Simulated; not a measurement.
**Isomers**

Structures of CH3FSi2, closed shell, relaxed at PBE0-D4/def2-TZVP (vibrations not checked; lower isomers may exist, and structures with a doubtful reference or unclear bonds are left out). Basis: def2-TZVPP; cores frozen in the correlated methods. B3LYP uses VWN-RPA correlation.

Task: Rank them by CCSD(T) energy, lowest first, and give each one's height above the lowest. Links in brackets join atoms within 1.22 times the sum of their covalent radii (1.1 for two metals). (An estimate is asked for; the value comes from the calculation.)
A.
CH₃FSi₂ ([F][CH]1[Si]23[H][Si]12[H]3)
```
7
angstrom
F -0.3241 -1.7500 0.5490
C 0.5488 -0.6849 0.3649
Si 0.2023 0.8397 1.4609
Si -0.0009 0.5904 -0.9455
H 1.5780 -1.0365 0.3145
H -1.0072 1.1747 0.3036
H 0.9324 1.5816 0.0977
```
B.
CH₃FSi₂ ([F][SiH2][CH][Si])
```
7
angstrom
C -0.9383 0.1634 -0.5635
Si -2.0359 -1.0955 -0.2382
Si 0.6785 0.0668 0.2819
F 0.6326 -1.2796 1.1742
H -1.1053 1.0149 -1.2223
H 0.9363 1.1957 1.2125
H 1.8321 -0.0656 -0.6446
```
C.
CH₃FSi₂ ([CH3][Si][Si][F])
```
7
angstrom
C -0.5727 1.1634 -0.2153
Si -0.5212 -0.6383 0.3475
Si 1.2892 -1.7843 0.2178
F 1.5204 -3.3100 0.6419
H -1.2885 1.2943 -1.0288
H -0.8432 1.8200 0.6135
H 0.4160 1.4549 -0.5766
```
D.
CH₃FSi₂ ([F][Si]1[CH][SiH2]1)
```
7
angstrom
F 2.8169 -0.6500 0.5253
C 0.0732 0.6809 0.7513
Si 1.2952 -0.3440 0.1931
Si -0.7254 -0.3078 -0.6375
H -1.0811 0.3242 -1.9393
H -0.2996 1.4548 1.4090
H -1.7605 -1.3435 -0.3608
```

Result: Computed: B (0.000 eV), D (0.858 eV), C (1.204 eV), A (2.696 eV). Heights count from the lowest.

Task: Do PBE-D4, r2SCAN-D4, PBE0-D4, B3LYP-D4, wB97M-V, HF, MP2 give the same order? (A judgement: the text doesn't fix the answer.)

Result: Computed: All do.

The T1 diagnostic stays at or below 0.020. The restricted Hartree–Fock reference is unstable towards an unrestricted one at one or more of these structures. A large double-excitation amplitude points to some diradical character; no triplet was computed.

For scale, one of the runs: CCSD(T)/def2-TZVPP, 188 basis functions, launched by `dft run in.yaml --threads 2 --pin off --events-out ev --progress --plain --max-ram 4352MiB`. The run took 32 s on 2 CPU threads of an Intel Xeon Platinum 8375C (shared host), with 1.9 GiB of host memory at its peak.
